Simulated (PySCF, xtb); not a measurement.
Sn(Me)(NH2)3 (CH9N3Sn), SMILES [CH3][Sn]([NH2])([NH2])[NH2]. The values are those of a single conformer.

Harmonic wavenumbers (cm⁻¹) from xtb with GFN2-xTB at its own minimum, in rising order: 45, 100, 102, 116, 125, 137, 139, 153, 176, 395, 488, 499, 512, 642, 684, 697, 703, 730, 757, 778, 783, 1252, 1441, 1447, 1488, 1495, 1500, 3044, 3054, 3063, 3401, 3405, 3406, 3429, 3432, 3433.

**Question.** What does PBE-D3(BJ)/def2-SVP (PySCF 2.14.0) give at its own minimum? (An estimate is asked for; the answer gives what the named calculation found.)

**Answer.** 17, 105, 126, 130, 140, 141, 163, 191, 227, 489, 516, 521, 534, 601, 620, 633, 705, 708, 791, 839, 847, 1148, 1380, 1387, 1487, 1487, 1488, 2991, 3107, 3111, 3402, 3403, 3411, 3501, 3501, 3510. Paired by order, the mean absolute difference is 37 cm⁻¹ and the zero-point energies are 67.3 and 67.7 kcal/mol.
